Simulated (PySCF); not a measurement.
What settings do to a single point of [Ac(NH3)]3+

The sound run of [Ac(NH3)]3+ (singlet) uses PySCF 2.14.0, RKS r2SCAN, Ac Stuttgart RSC 1997 with ECP60, N def2-SVP, H def2-SVP; non-relativistic Hamiltonian with scalar-relativistic core potentials where named; density fitting; no spin-orbit coupling, grid (50, 194), threshold 1e-8 Eh and 55 cycles, at the relaxed geometry:

```xyz
5

Ac    0.0000    0.0000   -0.1387
N     0.0000    0.0000    2.4168
H     0.9350    0.0000    2.8800
H    -0.4675    0.8097    2.8800
H    -0.4675   -0.8098    2.8800
```

There Ac1 has a Mulliken charge of 2.54 e and the dipole about the centre of mass is 4.14 D. Each run below changes one thing and starts from free metal ions and neutral atoms unless it says otherwise; with 55 cycles, smearing, a level shift and second-order steps follow where DIIS fails, and their cycles count. Energy shifts count from the sound run. On f atoms grids over 110 angular points are at least (60, 302).

```
                                                       change    outcome  cycles  energy shift (eV)  largest force component (eV/Å)  charge on Ac1 (e)  dipole about the centre of mass (D)
                                              threshold 0.001  converged       7             0.0001                            0.02               2.54                                 4.16
                                                grid (30, 86)  converged      10              -0.68                            0.07               2.54                                 4.14
start from a density of up to 30 smeared cycles (not counted)  converged       6             0.0000                            0.00               2.54                                 4.14
                          spin (2S) set to 3, limit 59 cycles    refused       –                  –                               –                  –                                    –
```

Q: How does the run with this change end: cycle limit 3?

A: outcome not converged, cycles 3.

Forces carry noise of the integration grid, about 0.01 to 0.03 eV/Å.

No frequency check is given that shows the relaxed geometry to be a minimum.

Cost: 6 of the runs behind this (PySCF; inputs of 5 atoms; 1 unconverged or failed) lasted 2.5 to 48 s of wall time each (median 8.1 s), on 2 threads of Arm Neoverse V1. The hosts were shared, so the times are rough.
